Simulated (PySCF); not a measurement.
Match the calculated data to a structure.

All candidates are C2H12OSi3.

| technique | computed result |
| --- | --- |
| Dipole | 1.26 D [B3LYP/def2-SVPD] |
| 1H NMR | chemical shifts (computed TMS as zero) by class: 5.91 (1 H), 3.68 (2 H), 3.48 (6 H), 1.25 (3 H) ppm [GIAO PBE0/pcSseg-1] |
| UV, strongest line | among the 8 lowest singlet transitions: S2 at 5.96 eV (208 nm, f = 0.052) [TDDFT B3LYP/def2-SVPD] |
| UV, first state | lowest singlet excitation: 5.59 eV (222 nm, f = 0.037) [TDDFT B3LYP/def2-SVPD] |
| Rotational structure | rotational constants A, B, C: 1.701, 1.202, 0.778 GHz [GFN2-xTB] |
| NMR, other nuclei | isotropic shieldings of nuclei other than C and H, by class: 323 (1 O), 362 (1 Si), 471 (2 Si) ppm [GIAO PBE0/pcSseg-1] |
| Triplet | lowest triplet excitation (Tamm–Dancoff): 5.02 eV [TDA B3LYP/def2-SVPD] |
| 13C NMR | chemical shifts (computed TMS as zero) by class: 65.5 (1 C), 20.9 (1 C) ppm [GIAO PBE0/pcSseg-1] |

Gas-phase values; electronic properties from PySCF, density fitting. Levels stand in brackets. Geometry: GFN2-xTB, one conformer, isolated molecule. NMR classes are plain means over equivalent atoms (diastereotopic ones count apart unless rotation or inversion swaps them), as if these changed places fast.

Problem. Which candidate is it?
A. `[SiH3]OCC([SiH3])[SiH3]`
B. `CCO[SiH]([SiH3])[SiH3]`
C. `C[SiH](C)O[SiH2][SiH3]`
D. `[SiH3]CC[SiH2]O[SiH3]`
E. `OCC([SiH3])([SiH3])[SiH3]`

Solution. B. It is `CCO[SiH]([SiH3])[SiH3]`. Numbering: `[CH3:1][CH2:2][O:3][SiH:4]([SiH3:5])[SiH3:6]`. Its formula, C2H12OSi3, gives 0 degrees of unsaturation, so no ring and no π bond. 2 carbons fall into 2 classes; from least to most shielded: sp3 carbon bound to oxygen [C2] (65.5 ppm), methyl carbon [C1] (20.9 ppm). Hydrogen classes from least to most shielded: 1 H on an oxygen-bound silicon, Si4 (5.91 ppm), 2 H on an sp3 carbon bound to oxygen, C2 (3.68 ppm), 6 H on 2 SiH3 silicons, Si5/Si6 (3.48 ppm, a mean of values up to 0.8 ppm apart in this geometry), 3 H on a methyl carbon, C1 (1.25 ppm, a mean of values up to 0.5 ppm apart in this geometry). The other shieldings belong to: 323 ppm, silyl ether oxygen [O3]; 362 ppm, oxygen-bound silicon [Si4]; 471 ppm, SiH3 silicon [Si5/Si6]. S1 is mainly HOMO→LUMO (weight 0.94); the largest Löwdin shares of the orbital it empties are 0.30 on the silyl ether oxygen, 0.20 on an SiH3 silicon, 0.19 on the oxygen-bound silicon and 0.06 on an SiH3 silicon, of the orbital it fills 0.28 on the oxygen-bound silicon, 0.20 on an SiH3 silicon, 0.19 on an SiH3 silicon and 0.07 on an Si–H hydrogen. The optimised geometry has point group C1 and is an asymmetric top.

The others, at the same levels:
- `[SiH3]OCC([SiH3])[SiH3]` fails: its computed 13C shifts are 68.2 (1 C), 9.1 (1 C) ppm, 1H shifts are 4.88 (3 H), 3.87 (6 H), 3.85 (2 H), 1.12 (1 H) ppm and rotational constant A is 3.049 GHz (against 1.701 GHz).
- `[SiH3]CC[SiH2]O[SiH3]` fails: its computed 13C shifts are 14.5 (1 C), 0.0 (1 C) ppm, 1H shifts are 5.14 (3 H), 5.01 (2 H), 3.89 (3 H), 0.98 (2 H), 0.45 (2 H) ppm and rotational constant A is 6.569 GHz (against 1.701 GHz).
- `OCC([SiH3])([SiH3])[SiH3]` fails: its computed 13C shifts are 71.2 (1 C), 0.2 (1 C) ppm, 1H shifts are 4.17 (2 H), 4.03 (9 H), 0.96 (1 H) ppm and rotational constant A is 1.774 GHz (against 1.701 GHz).
- `C[SiH](C)O[SiH2][SiH3]` fails: it has 1 carbon class against 2; its computed 13C shifts are 1.5 (2 C) ppm, 1H shifts are 5.66 (2 H), 5.21 (1 H), 3.45 (3 H), 0.17 (6 H) ppm and rotational constant A is 3.075 GHz (against 1.701 GHz).

Each candidate is one conformer, not necessarily the lowest. The conformers computed, where there is a choice (atom-mapped SMILES and torsion angles):
- `[CH3:1][CH2:2][O:3][SiH:4]([SiH3:5])[SiH3:6]`: C1–C2–O3–Si4 -160°, C2–O3–Si4–Si5 179°
- `[SiH3:1][O:2][CH2:3][CH:4]([SiH3:5])[SiH3:6]`: Si1–O2–C3–C4 -165°, O2–C3–C4–Si5 -36°
- `[SiH3:1][CH2:2][CH2:3][SiH2:4][O:5][SiH3:6]`: Si1–C2–C3–Si4 180°, C2–C3–Si4–O5 178°, C3–Si4–O5–Si6 -173°
- `[OH:1][CH2:2][C:3]([SiH3:4])([SiH3:5])[SiH3:6]`: O1–C2–C3–Si4 -56°, H–O1–C2–C3 179°
- `[CH3:1][SiH:2]([CH3:3])[O:4][SiH2:5][SiH3:6]`: C1–Si2–O4–Si5 -28°, Si2–O4–Si5–Si6 61°

Timing: 10 timed runs behind this (inputs of 18 atoms) needed 46 s to 1.8 min of wall time each (median 74 s), on one thread of Arm Neoverse N1 (where recorded). For example: PBE0/pcSseg-1 NMR shielding (5 runs), 46 to 66 s each; TDDFT B3LYP/def2-SVPD, 82 s; TDDFT PBE0/def2-SVPD, 89 s. The times give a sense of scale, and aren't a controlled comparison. Some hosts were shared, so the times are rough.
